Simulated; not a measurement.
Sb3.5+, configuration [Kr] 4d10 5s(up 0.75, down 0.75) (fractional occupations, a model configuration). Calculated with a radial shooting solver on a logarithmic mesh with Libxc functionals: scalar-relativistic Kohn-Sham, SCAN, spin-polarised, spherical densities, finite nucleus; meta-GGA in the generalised Kohn-Sham scheme; Fermi nuclear charge, rms radius 4.6802 fm.

X-ray form factor f0, the Fourier transform of the density (f0(0) = 47.5):

| sin(theta)/lambda (1/angstrom) | f0 (electrons) |
|---|---|
| 0.05 | 47.005 |
| 0.1 | 45.605 |
| 0.15 | 43.518 |
| 0.2 | 41.017 |
| 0.25 | 38.345 |
| 0.3 | 35.682 |
| 0.4 | 30.792 |
| 0.5 | 26.757 |
| 0.6 | 23.613 |
| 0.8 | 19.408 |
| 1 | 16.681 |
| 1.25 | 13.869 |
| 1.5 | 11.322 |
| 2 | 7.624 |

Cost: the calculation behind this needed 0.24 s of wall time on one thread (processor not recorded).
